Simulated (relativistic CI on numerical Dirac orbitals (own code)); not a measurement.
Method of calculation: Dirac-Coulomb-Breit CI, separate exchange-only KLI orbitals for each configuration, model QED, unscaled Slater integrals (own radial code, finite nucleus).

The strongest absorption lines from the ground level of an ion, among the configurations computed and to levels below about 282 eV (vacuum wavelength in nm, gf): 4.6075 (15), 4.6162 (4.7), 4.6198 (15), 4.6259 (8.7), 4.6287 (1.2), 4.6510 (0.88), 5.7346 (1.5), 5.8718 (1.4).

**Question.** Which ion is it?
A. Db32+
B. Ts44+
C. Rg38+
D. Rg40+

**Answer.** C. Rg38+ has 73 electrons and the ground level 5s2 5p6 5d5 2D_5/2; the strongest line goes to 5s2 5p6 5d4 5f 2F°_7/2. The pattern of lines fixes the number of electrons, and along that sequence the line energies rise steadily with the charge (about as its square where n changes within one kind of shell, about linearly where n is kept but much faster in heavy ions where fine structure, which grows about as Z⁴, sets the gap, and irregularly where shells cross), which fixes Z. Configurations outside the model, such as inner-shell arrays, can give stronger lines. At this charge energies of transitions that change n are usually good to better than 1 %, and those within a shell (Δn = 0) to a few per cent. Terms inside the open d or f shell come out 10 to 20 % too wide with unscaled integrals.

LS names give the leading component of a level, which can be under half, so a name can repeat, a term be missing and a line seem to break the LS rules.

Cost: the run behind this took 2 s of wall time on one thread of Arm Neoverse N1. The host was shared with other jobs.
